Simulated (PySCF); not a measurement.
Excitation energy of Fm by level of theory

Fm [Rn] 5f12 7s2 (high-spin determinant) → Fm [Rn] 5f13 7s1 (3F), as a difference of total energies. All numbers are calculated (PySCF 2.14, the spin-free X2C one-electron Hamiltonian (Gaussian nucleus), in cc-pVDZ-X2C (9s8p6d4f1g, 100 functions)). Correlated levels: valence: [Xe] 4f14 5d10 frozen; valence and next inner shell: [Kr] 4d10 4f14 frozen. The calculations carry no spin-orbit coupling.

| method | excitation energy (eV) |
| --- | --- |
| UHF | 4.738 |
| LDA | 1.718 |
| PBE | 1.895 |
| PBE0 | 2.382 |
| r2SCAN | 2.425 |
| MP2 (valence) | 1.733 |
| SCS-MP2 (valence) | 2.201 |
| MP2 (valence and next inner shell) | 1.680 |
| SCS-MP2 (valence and next inner shell) | 2.226 |

Q: How much does correlation contribute at MP2 (valence and next inner shell)?

A: 1.680 − (4.738) = -3.058 eV, measured against UHF.

A first-order spin-orbit estimate (lowest level to lowest level, LS coupling) adds 0.626 eV.

In the upper state the promoted electron has a positive orbital energy at LDA, PBE, r2SCAN, so the basis confines it.

One determinant can mix LS terms or lose the atom's symmetry, so its energy needn't be that of a pure term.
